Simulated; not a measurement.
HBrCdO (SMILES [OH][Cd][Br]), singlet, geometry from GFN2-xTB (not the true shape: it is strongly bent at Cd, where two-coordinate Cd(II) is nearly linear, so the energy isn't that of the equilibrium molecule) (core potentials on Cd).

The program was given this input:
Input:
```yaml
crystal:
  periodic: [false, false, false]
  atoms:
    - {symbol: Cd, position_ang: [0.03111796, -0.12558295, 0.81183437]}
    - {symbol: Br, position_ang: [-0.11041016, 0.69590262, -1.43262688]}
    - {symbol: O, position_ang: [0.25716926, -2.00048710, 1.14140420]}
    - {symbol: H, position_ang: [0.31333959, -2.32471339, 2.04265746]}
basis:
  gaussian:
    orbitals: def2-SV_P_.json
hamiltonian:
  xc: cam_b3lyp
```
The basis file holds def2-SV(P) in the JSON format of the Basis Set Exchange.

Task: What does this run give for the number of basis functions, total energy?

Result: 
```
Item                               Value
-------------------------  -------------
number of basis functions             72
total energy               -2817.4146 Eh
```
